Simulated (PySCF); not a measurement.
The vertical singlet excitations below were computed for one of the candidates. Method: TDDFT B3LYP/def2-SVPD, vertical, gas phase, core orbitals frozen in the response (PySCF). Geometries: PBE0-D3(BJ)/def2-SVP, one conformer each. Relativistic effects are left out although some hold elements past zinc.

```csv
state,λ (nm),f
S1,289.6,0.0001
S2,268.4,0.0000
S3,184.6,0.0043
S4,176.8,0.117
S5,173.4,0.031
S6,172.2,0.020
S7,158.2,0.011
S8,153.3,0.016
S9,146.5,0.0021
S10,146.2,0.0031
```

Orbital energies (eV): HOMO-3 -9.93, HOMO-2 -9.09, HOMO-1 -8.74, HOMO -8.47, LUMO -2.25, LUMO+1 0.19, LUMO+2 0.97.

Problem. Which structure fits?
A. `COCC(N)=O`
B. `CCC[N+](=O)[O-]`
C. `[H][Ge]([H])([CH3])[N]=C=O`

Solution. B. Its S1, at 4.28 eV, is the lowest among the candidates; the nearest of the others has S1 at 5.75 eV. S1 is HOMO→LUMO (98%). Löwdin shares by element: HOMO oxygen 86%, nitrogen 5%; LUMO oxygen 56%, nitrogen 37%. At the same level the other candidates give, for their lowest levels:
- `COCC(N)=O`: 216 nm (f 0.000); 188 nm (f 0.017); 182 nm (f 0.019); 176 nm (f 0.018); 172 nm (f 0.003); T1 5.31 eV; HOMO -7.20, LUMO 0.19 eV
- `[H][Ge]([H])([CH3])[N]=C=O`: 177 nm (f 0.003); 177 nm (f 0.010); 174 nm (f 0.001); 174 nm (f 0.030); 169 nm (f 0.011); T1 6.55 eV; HOMO -8.02, LUMO -0.10 eV

Conformer computed: `[CH3:1][CH2:2][CH2:3][N+:4](=[O:5])[O-:6]`: C1–C2–C3–N4 65°, C2–C3–N4–O5 35°.
Triplets come from the Tamm–Dancoff approximation.

Run times: 3 timed runs behind this (TDDFT B3LYP/def2-SVPD; inputs of 10 to 13 atoms) took 94 s to 1.9 min of wall time each, on one thread of AMD EPYC or Intel Xeon 6975P-C (where recorded). Some hosts were shared with other jobs.
